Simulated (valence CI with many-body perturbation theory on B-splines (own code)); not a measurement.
**Energy levels of Es86+**

Computed by relativistic CI+MBPT: three valence electrons over a frozen Dirac-Fock core [Ne], radial functions for each j: 11 s, 11 p, 10 d, 8 f, 5 g, 2 h, with the one-electron correlation potential Σ1, the two-electron term Σ2, the three-electron term Σ3, Breit, model QED; selected CI, second order for the rest, scaled by the run's own slope (own B-spline code, finite nucleus).

No measured spectrum was set against this ion. As an estimate, large intervals hold to a few tenths of a per cent, small ones and those within an open d or f shell to about a per cent.

Levels 136 to 154 of 154, with energies above the lowest level, (3s^2 3p1/2) J=1/2. "Leading %" is the weight of the configuration and term that name the level; weights of strongly mixed levels are sums over their largest components and can fall short, so below about 35 % the name and the second component can differ from the true leading terms, or belong to a minority configuration. In the jj column 3d3/2^4 stands for four electrons in 3d with j = 3/2.

| No. | Configuration | Term | J | E (Ry) | Leading % | g | Second component | Leading jj |
| --- | --- | --- | --- | --- | --- | --- | --- | --- |
| 136 | 3d3 | 2D | 5/2 | 475.49 | 54 | 1.176 | 25 % 3d3 2F | 3d3/2^2 3d5/2 (100 %) |
| 137 | 3p.3d2 | 2P° | 3/2 | 475.98 | 50 | 1.245 | 29 % 3p.3d2 2D° | 3p3/2 3d5/2^2 (99 %) |
| 138 | 3s2.4p | 2P° | 1/2 | 478.53 | 99 | 0.653 |  | 3s^2 4p1/2 (99 %) |
| 139 | 3s.3p.4s | 4P° | 1/2 | 486.84 | 84 | 2.335 | 15 % 3s.3p.4s 2P° | 3s 3p1/2 4s (99 %) |
| 140 | 3s.3p.4s | 4P° | 3/2 | 488.39 | 57 | 1.532 | 42 % 3s.3p.4s 2P° | 3s 3p1/2 4s (100 %) |
| 141 | 3s.3p.4s | 2P° | 1/2 | 489.77 | 95 | 0.722 | 5 % 3s.3p.4s 4P° | 3s 3p1/2 4s (100 %) |
| 142 | 3d3 | 4F | 7/2 | 494.03 | 74 | 1.126 | 25 % 3d3 2G | 3d3/2 3d5/2^2 (100 %) |
| 143 | 3d3 | 4F | 9/2 | 494.47 | 46 | 1.111 | 39 % 3d3 2H | 3d3/2 3d5/2^2 (100 %) |
| 144 | 3s.3p.4p | 4D | 1/2 | 495.07 | 71 | 0.283 | 20 % 3s.3p.4p 2P | 3s 3p1/2 4p1/2 (100 %) |
| 145 | 3d3 | 2H | 11/2 | 495.33 | 100 | 1.066 |  | 3d3/2 3d5/2^2 (100 %) |
| 146 | 3d3 | 4P | 3/2 | 495.37 | 40 | 1.071 | 36 % 3d3 2D | 3d3/2 3d5/2^2 (100 %) |
| 147 | 3d3 | 4P | 5/2 | 495.67 | 46 | 1.321 | 34 % 3d3 2D | 3d3/2 3d5/2^2 (100 %) |
| 148 | 3d3 | 2P | 1/2 | 495.71 | 55 | 1.548 | 45 % 3d3 4P | 3d3/2 3d5/2^2 (100 %) |
| 149 | 3d3 | 2F | 7/2 | 496.63 | 73 | 1.058 | 25 % 3d3 2G | 3d3/2 3d5/2^2 (100 %) |
| 150 | 3s.3p.4p | 4D | 3/2 | 496.64 | 38 | 1.087 | 35 % 3s.3p.4p 2D | 3s 3p1/2 4p1/2 (100 %) |
| 151 | 3d3 | 2F | 5/2 | 496.88 | 49 | 1.055 | 36 % 3d3 2D | 3d3/2 3d5/2^2 (100 %) |
| 152 | 3s.3p.4p | 4P | 1/2 | 498.52 | 44 | 1.896 | 31 % 3s.3p.4p 2S | 3s 3p1/2 4p1/2 (100 %) |
| 153 | 3d3 | 2D | 3/2 | 499.44 | 86 | 0.825 | 10 % 3d3 2P | 3d3/2 3d5/2^2 (99 %) |
| 154 | 3p2.4s | 4P | 1/2 | 510.32 | 45 | 1.980 | 32 % 3p2.4s 2S | 3p1/2^2 4s (99 %) |

Cost: the run behind this took 28 s on one thread of AMD EPYC 9R45 (Zen 5). The host was shared with other jobs, which can slow a run.
